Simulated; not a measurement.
H6Al2O4, singlet, at the geometry of the source list; PBE0/3-21G.

The input:
Input:
```yaml
crystal:
  periodic: [false, false, false]
  atoms:
    - {symbol: Al, position_ang: [1.26630000, -0.06190000, -0.02220000]}
    - {symbol: Al, position_ang: [-1.27150000, 0.06080000, 0.02700000]}
    - {symbol: H, position_ang: [-0.05730000, 1.22750000, 0.02390000]}
    - {symbol: O, position_ang: [2.01580000, -0.00290000, 1.43080000]}
    - {symbol: H, position_ang: [2.37770000, 0.03930000, 2.30090000]}
    - {symbol: O, position_ang: [1.95360000, 0.01740000, -1.50510000]}
    - {symbol: H, position_ang: [2.25900000, 0.03590000, -2.39800000]}
    - {symbol: H, position_ang: [0.05300000, -1.22380000, -0.00660000]}
    - {symbol: O, position_ang: [-1.97770000, -0.03540000, 1.49980000]}
    - {symbol: H, position_ang: [-2.26760000, -0.07650000, 2.39730000]}
    - {symbol: O, position_ang: [-2.01000000, 0.01600000, -1.43230000]}
    - {symbol: H, position_ang: [-2.34130000, 0.00360000, -2.31550000]}
basis:
  gaussian:
    orbitals: 3-21G.json
    final_grid: {core_spheres: 4, valence_spheres: 8, degree: 17}
hamiltonian:
  xc: pbe0
```
The basis file holds 3-21G in the JSON format of the Basis Set Exchange.

Output, abridged:

```
Functional definition: PBE0
744 factors; integrals over basis functions are off by at most 4.8e-4 eV
mean field evaluation 1: about -21338.2243 eV, gradient 9.2e1 eV
mean field evaluation 2: about -21323.2463 eV, gradient 1.3e2 eV
mean field evaluation 4: about -21351.0765 eV, gradient 6.0e-1 eV
mean field evaluation 8: about -21351.1891 eV, gradient 1.1e-1 eV
mean field -21351.18909148 eV, -784.6417267560 hartree, gradient 4.5e-5 eV, S^2 0.000000; 0 other end points of the search recorded, 0 dependent functions left out
reference -21351.18913480 eV, -784.6417283480 hartree; 32, 32 occupied and 42, 42 virtual orbitals, 744 factors
Total energy: -21351.18913480 eV, -784.6417283480 hartree
```
